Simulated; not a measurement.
The neptunium ion Np18+, configuration [Xe] 4f14 5d7 (the NIST ground configuration).

All-electron calculation, Dirac Kohn-Sham, relativistic LDA (MacDonald-Vosko exchange, VWN5 correlation), spin-unpolarised, spherical densities, finite nucleus; open shells fill j = l - 1/2 first; Fermi nuclear charge, rms radius 5.7436 fm. Program: a radial shooting solver on a logarithmic mesh with Libxc functionals.

Energy parts (eV):
total: -780213.55
kinetic: 955489.51
electron-nucleus: -1988349.89
Hartree: 263224.51
exchange-correlation: -10577.67

Orbitals (lengths in bohr, moments of r in powers of bohr; <r^-3> diverges for s and p1/2; r(90%) holds 90 % of the orbital's charge):
orbital  occ.  eigenvalue (eV)       <r^4>      <r^2>  <r^-3>  r(90%)  small-component weight
1s1/2       2        -118163.4   1.889e-07  0.0002568       -  0.0250                1.29e-01
2s1/2       2        -22477.60  0.00002545   0.003772       -  0.0885                3.06e-02
2p1/2       2        -21726.96  0.00001448   0.002591       -  0.0765                3.08e-02
2p3/2       4        -17752.33  0.00002765   0.003751   36360  0.0902                2.60e-02
3s1/2       2        -5967.596   0.0009014    0.02436       -   0.215                1.05e-02
3p1/2       2        -5620.189   0.0007607    0.02182       -   0.207                1.05e-02
3p3/2       4        -4699.996    0.001218    0.02790    9071   0.232                9.09e-03
3d3/2       4        -4142.713   0.0007661    0.02087    1622   0.207                8.99e-03
3d5/2       6        -3955.722   0.0008767    0.02249    1242   0.214                8.64e-03
4s1/2       2        -1792.191     0.01806     0.1123       -   0.452                3.86e-03
4p1/2       2        -1633.794     0.01825     0.1116       -   0.454                3.77e-03
4p3/2       4        -1390.966     0.02793     0.1386    2422   0.504                3.21e-03
4d3/2       4        -1136.353     0.02882     0.1370   408.1   0.511                3.01e-03
4d5/2       6        -1091.382     0.03238     0.1454   304.2   0.525                2.88e-03
4f5/2       6        -755.1103     0.03274     0.1365   76.24   0.528                2.55e-03
4f7/2       8        -743.1284     0.03459     0.1405   71.30   0.536                2.50e-03
5s1/2       2        -660.7179      0.2895     0.4580       -   0.900                1.33e-03
5p1/2       2        -596.6897      0.3330     0.4884       -   0.934                1.24e-03
5p3/2       4        -533.1143      0.4839     0.5908   643.2    1.02                1.07e-03
5d3/2       4        -435.3047      0.6672     0.6858   97.52    1.11                9.21e-04
5d5/2       3        -424.6381      0.7327     0.7196   72.96    1.14                8.87e-04

The highest occupied level is 5d5/2 at -424.64 eV. The electron density at the nucleus is 6.632e+06 e/bohr^3. The density falls to 0.001 e/bohr^3 at r = 1.84 bohr. For comparison, the ionisation energy in NIST's Atomic Spectra Database is 438 eV (theoretical). In exact Kohn-Sham theory the highest level is minus the ionisation energy; the functional's error, spin-orbit coupling or QED terms that a run lacks, the filling of open shells and the uncertainty of a tabulated value can all part the two.

Beside tabulated values, note that spin-unpolarised runs miss the spin-polarisation part of the exchange energy of open shells.

Timing: the calculation behind this took 0.14 s of wall time on one thread (processor not recorded).
